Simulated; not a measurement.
C2H2N2, SMILES `[C-]#[N+][C]N` (charge 0, multiplicity 3).

Z-matrix (Å, degrees):
```
C
N 1 1.3013
C 2 1.1921 1 171.36
N 1 1.3624 2 129.36 3 179.96
H 4 1.0120 1 115.16 2 114.14
H 4 1.0120 5 111.42 1 -133.55
```
Charge 0, spin multiplicity 3.

Task: Give the natural occupations of the active orbitals, the CASSCF energy and the corrected energy for the program with frozen-core SC-NEVPT2@CASSCF(6e,6o)/cc-pVTZ // PBE0-D3(BJ)/def2-TZVP.

Result: 
```yaml
natural_occupations: 1.95, 1.95, 1.00, 1.00, 0.06, 0.05
CASSCF energy: -185.7938 Ha
corrected_energy: -186.3638 Ha
```
